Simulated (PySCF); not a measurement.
Compound: C2H3BF3P.
Bonds: F1–C2, C2–F3, C2–C4 (double), C4–F5, C4–B6, B6–P7. Hydrogens: H8 on B6; H9, H10 on P7.

Method: PySCF, PBE0-D3(BJ)/def2-SVP geometry optimisation, gas phase; density fitting, grid level 1; the optimiser is geomeTRIC in internal coordinates, started from a GFN2-xTB structure with every atom displaced at random (about 0.01 Å).

Step 2: E = -20211.4693 eV
```
atom  x, y, z in Å  |  force x, y, z in eV/Å
F1     -2.6878    1.4728   -0.1083    0.198   0.212   0.385
C2     -1.8000    0.5791   -0.4231   -0.401  -0.056  -0.384
F3     -2.2258   -0.0931   -1.4498    0.315  -0.345  -0.106
C4     -0.6184    0.3884    0.2083   -0.424   0.075  -0.230
F5     -0.4300    1.2312    1.2367    0.284   0.021   0.214
B6      0.4216   -0.6470   -0.2125   -0.039   0.133   0.144
P7      1.9613   -0.8787    0.8352    0.088  -0.071  -0.008
H8      0.1820   -1.4029   -1.1189   -0.009   0.031  -0.013
H9      2.3078    0.4562    1.1758   -0.020  -0.001  -0.013
H10     2.9395   -1.1268   -0.1642    0.007   0.003   0.010
```

Step 3: E = -20211.4906 eV
```
atom  x, y, z in Å  |  force x, y, z in eV/Å
F1     -2.6746    1.4818   -0.0910   -0.046  -0.080  -0.105
C2     -1.8078    0.5761   -0.4324    0.070  -0.058   0.006
F3     -2.2043   -0.1289   -1.4515   -0.032   0.113   0.102
C4     -0.6282    0.3956    0.2039   -0.121  -0.010  -0.134
F5     -0.4135    1.2337    1.2323    0.072   0.030   0.090
B6      0.4135   -0.6377   -0.2110    0.027   0.040   0.079
P7      1.9553   -0.8823    0.8349    0.007  -0.045   0.005
H8      0.1768   -1.3872   -1.1227    0.001   0.005  -0.015
H9      2.3032    0.4492    1.1842   -0.013   0.013  -0.003
H10     2.9298   -1.1210   -0.1675    0.035  -0.008  -0.025
```

Question: Estimate the geometry and energy of step 4. (The exact step hangs on the optimiser's Hessian estimate; all steps are aligned on step 3, rigid shifts and turns removed.)

Answer: E = -20211.4878 eV, largest force 0.180 eV/Å
```
atom  x, y, z in Å  |  force x, y, z in eV/Å
F1     -2.7108    1.4582   -0.1340    0.001   0.069   0.068
C2     -1.8111    0.5723   -0.4380   -0.036   0.074   0.095
F3     -2.1856   -0.1488   -1.4516    0.073  -0.041  -0.010
C4     -0.6384    0.4203    0.2181    0.150  -0.099   0.012
F5     -0.4177    1.2528    1.2525   -0.151   0.030  -0.082
B6      0.4119   -0.6102   -0.1850    0.002  -0.056  -0.095
P7      1.9693   -0.9006    0.8267   -0.044   0.034   0.035
H8      0.1666   -1.3474   -1.1049    0.014  -0.022  -0.017
H9      2.3404    0.4210    1.1913    0.012   0.000   0.008
H10     2.9256   -1.1385   -0.1960   -0.021   0.012  -0.014
```

The energy changes by +0.0028 eV. The first-order estimate −F·Δx gives -0.0100 eV and the mean of the old and new forces, exact on a quadratic surface, +0.0017 eV. The step makes an angle of 75° with the force vector and moves no atom by more than 0.061 Å. The energy falls at the start of this step and ends higher, so the step passed the lowest point of its straight line.

The cost below is that of the whole optimisation. On Arm Neoverse V1, one thread, no GPU (shared host), this took 40 s of wall time and 0.49 GiB of memory at its peak.
